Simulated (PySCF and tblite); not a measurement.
The numbers below are computed, except where a source is named.
C4H5ClSeSi, numbered as in [SiH3:1][c:2]1[cH:3][se:4][c:5]([Cl:6])[cH:7]1.

Search: ETKDG and KDG, GFN2-xTB, 45 starts; geometries at GFN2-xTB. Weights use B3LYP-D3(BJ)/def2-SVP (IEF-PCM, chloroform) energies plus GFN2-xTB zero-point and thermal terms (modes under about 100 cm⁻¹ blended into free rotors). Symmetry numbers and mirror images are counted. Conformers within 2.5 kcal/mol (GFN2-xTB free energy) were kept, 2 at most. GIAO shieldings: KT3/pcSseg-1 (IEF-PCM, chloroform). Shifts are against TMS (¹H), TMS (¹³C), TMS (²⁹Si) at the same level. Programs: PySCF with density fitting and tblite.

(1) List the conformer-averaged shifts at 298.15 K.

Spin–orbit effects of the heavy atoms on shieldings are missing. Unscaled ²⁹Si shifts at such levels can be off by tens of ppm; differences between conformers or isomers are more reliable. Shifts are unscaled: against experiment ¹³C can be off by 15 ppm or more and ¹H by 0.8 ppm.

Results:

(1) ¹H: 7.53 (H3, 1H), 7.06 (H7, 1H), 4.37 (H1, 3H) ppm. ¹³C: 142.7 (C5), 137.3 (C3), 127.4 (C7), 125.4 (C2) ppm. ²⁹Si: -77.5 (Si1) ppm.

Timing: the run behind this (12 atoms in its input) needed 44 s (wall time) on one thread of Intel Xeon Platinum 8259CL. The host was shared with other jobs.
